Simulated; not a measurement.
A set of 12 reactions (ligand exchange), with CCSD(T)/CBS values in kJ/mol:

```csv
reaction,ΔE
`B/C=C/CF` + `[CH3][AlH][OH]` → `B[O][AlH][CH3]` + `C=CCF`,-112.7
`CC#[C][SnH3]` + `OBO` → `OB[O][SnH3]` + `C#CC`,-13.5
`[AlH2][O]/C=N\[SiH3]` + `OP[SiH3]` → `O[P]([AlH2])[SiH3]` + `O/C=N/[SiH3]`,74.8
`[SiH3][AsH2]` + `[SiH3]C#CS` → `[SiH3]C#CS[SiH3]` + `[AsH3]`,-30.8
`C[Si](N)(O)F` + HCl → `C[Si](N)(F)Cl` + H₂O,4.2
`FB[AsH2]` + `O[SiH2][SiH3]` → `FBO[SiH2][SiH3]` + `[AsH3]`,-141.9
`O[SiH2]SC[SiH3]` + `OC[SiH2]S` → `[SiH3]OC[SiH2]S` + `CS[SiH2]O`,-98.6
`NB[S][GeH3]` + H₂Se → `NB[SeH]` + `[SH][GeH3]`,6.0
`B[SiH2]OC` + `O[SiH3]` → `BO[SiH3]` + `CO[SiH3]`,-163.0
`[BH2][Sb]([CH3])[CH3]` + `S[CH2][GeH3]` → `BS[CH2][GeH3]` + `[CH3][SbH][CH3]`,-102.5
`C[SiH2]N[SiH2]F` + `N[SiH2]S` → `N[SiH2]S[SiH2]F` + `C[SiH2]N`,8.5
`[AlH2][O]/C=N\[SiH3]` + `N=C[SiH3]` → `[AlH2]/[N]=C\[SiH3]` + `O/C=N/[SiH3]`,37.6
```

Calculated with an electronic-structure code (gas phase, PBE0-D4/def2-TZVP geometries, no zero-point term in ΔE). CCSD(T)/CBS adds triple-zeta CCSD(T) − MP2 to the extrapolated MP2 energy (def2 sets, frozen cores). This one scheme is used for every species. Double bonds are as drawn, so ΔE can hold a change between cis and trans. Functionals use def2-TZVPP. B3LYP here is the variant with VWN-RPA as its local correlation; programs differ in this. def2 core potentials past Kr. For As, Ge, Sb, Se, Sn outer-core shells are correlated without core-valence functions, which leaves a few kJ/mol of doubt a bond. Scalar relativity is left out up to krypton. One conformer a species, not always the lowest.

(1) Give the mean, mean absolute and largest difference (level minus CCSD(T)/CBS, kJ/mol) for: PBE0-D4, B3LYP-D4, ωB97M-V, PBE, r2SCAN, PBE0, MP2/def2-TZVPP, SCS-MP2/def2-TZVPP, CCSD/def2-TZVPP, CCSD(T)/def2-TZVPP, MP2/def2-QZVPP, SCS-MP2/def2-QZVPP, MP2/CBS(def2), CCSD/CBS(def2). (Estimate.)

The largest T1 diagnostic in the set is 0.015, for `[AlH2]/[N]=C\[SiH3]` (customary mark 0.02).

CCSD(T)/CBS is a level of theory with its own doubt, and the functionals carry their triple-zeta basis error, so these figures describe this set and don't rank the functionals.

Results:

(1) Computed: 
```tsv
level	mean	mean absolute	largest
PBE0-D4	-0.9	6.4	-16.4
B3LYP-D4	-2.4	3.7	-7.5
ωB97M-V	-1.3	2.4	-6.8
PBE	-1.1	8.4	-19.7
r2SCAN	-2.4	3.5	-11.1
PBE0	-0.6	6.2	-15.4
MP2/def2-TZVPP	-0.2	3.3	10.7
SCS-MP2/def2-TZVPP	0.0	4.6	10.2
CCSD/def2-TZVPP	1.3	3.7	7.8
CCSD(T)/def2-TZVPP	0.9	2.5	8.1
MP2/def2-QZVPP	-0.9	2.9	-7.3
SCS-MP2/def2-QZVPP	-0.6	3.4	9.2
MP2/CBS(def2)	-1.2	2.8	-6.0
CCSD/CBS(def2)	0.4	1.7	3.6
```

Wall times of runs on species here (2 to 13 atoms): PBE0-D4/def2-TZVPP single point (45 runs), 0.2 to 6 s each on 2 to 4 threads; B97M-V/def2-TZVPP single point (33 runs), 0.55 to 17 s each on 2 to 4 threads; CCSD(T)/def2-QZVPP single point (6 runs), 0.95 s to 2.5 min each on 2 threads, plus one NVIDIA H100 GPU for 2 of the runs; MP2/def2-QZVPP single point (38 runs), 4.2 to 57 s each on 2 to 4 threads; PBE0-D4/def2-TZVP relaxation (45 runs), 0.65 s to 1.7 min each on 2 to 4 threads; PBE0-D4/def2-TZVP vibrational analysis (33 runs), 0.8 s to 4.9 min each on 2 to 4 threads. They ran on various AMD EPYC, Arm Neoverse and Intel Xeon processors (where recorded). Some hosts and some GPUs were shared, so the times are rough. The program was a development build.
